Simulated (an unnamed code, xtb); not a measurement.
# Two isomers of CH5FOSn

We compare I, `O[CH2][SnH2][F]`, a singlet, with II, `C[O][SnH2][F]`, a singlet. Both are isolated molecules in the gas phase, relaxed with PBE0-D3(BJ)/def2-SVP; the shapes shown needn't be the lowest conformers.

I (Å):

```xyz
9

C    -0.0167    0.7485    0.4534
F    -1.1866    2.5989   -1.4796
O    -1.3905    0.5566    0.3474
Sn    0.3402    2.7792   -0.2391
H    -1.6809    0.9642   -0.4852
H     0.5828    0.0556   -0.1687
H     0.2945    0.6175    1.5004
H    -0.0975    4.0706    0.7955
H     1.6818    3.1441   -1.2418
```

II (Å):

```xyz
9

C     0.5660   -0.2051    2.9954
F    -1.4688    2.4780    1.5257
O     0.3338   -0.0689    1.6212
Sn    0.1513    1.7059    0.7835
H    -0.3255    0.0422    3.6015
H     1.4040    0.4219    3.3616
H     0.8296   -1.2555    3.2042
H    -0.1330    1.4202   -0.8665
H     1.4099    2.7324    1.3138
```

Energies in hartree; the thermal terms are from PBE0-D3(BJ)/def2-SVP harmonic frequencies (ideal gas, rigid rotor, one conformer each, 298.15 K, 1 atm) and include the zero-point energy:

|  | I | II |
| --- | --- | --- |
| E, CCSD(T)/def2-SVP | −428.921674 | −428.942653 |
| E, MP2/def2-SVP | −428.870206 | −428.892886 |
| E, MP2/def2-TZVPP | −429.519031 | −429.538230 |
| zero-point energy | 0.057992 | 0.057246 |
| H(298 K) − E | 0.065078 | 0.064815 |
| G(298 K) − E | 0.027279 | 0.025323 |

Q: Correct the CCSD(T) difference for the basis set by the MP2 change, then work out ΔE, ΔE₀, ΔH and ΔG for I → II in kJ/mol (1 Eh = 2625.50 kJ/mol) and the equilibrium ratio [II]/[I].

A: 1. Differences II − I: CCSD(T) −0.020979, MP2 in the small set −0.022680, MP2 in the large set −0.019199 Eh.
2. ΔE = −0.020979 + (−0.019199 − (−0.022680)) = −0.017498 Eh = −45.94 kJ/mol.
3. ΔE₀ = ΔE + ΔZPE = −0.017498 + (−0.000746) Eh = −47.90 kJ/mol.
4. ΔH = ΔE + (−0.000263) Eh = −46.63 kJ/mol.
5. ΔG = ΔE + (−0.001956) Eh = −51.08 kJ/mol, so ΔS = (ΔH − ΔG)/T = +14.9 J/(mol K).
6. kT = 0.9442 mEh, so K = [II]/[I] = exp(−ΔG/kT) = exp(+20.60) ≈ 8.9 × 10^8.

Structure II is favoured at this temperature. An error of 4 kJ/mol in ΔG would change K by a factor of 5. Mirror images and further conformers aren't counted.

As drawn, II has 1 O–Sn, 1 C–H in place of 1 C–Sn, 1 O–H.

Other levels gave ΔE = −33.6 (PBE0-D3(BJ)/def2-SVP); −61.4 (HF/def2-SVP); −59.5 (MP2/def2-SVP); −55.1 (CCSD(T)/def2-SVP) kJ/mol. The correlated steps freeze 7 core orbitals; the filled d shell of Sn is correlated, in a basis made for valence electrons. Atoms past krypton carry core potentials in the def2 sets, without spin–orbit terms. Programs: unnamed code.

The unnamed code was a development build.
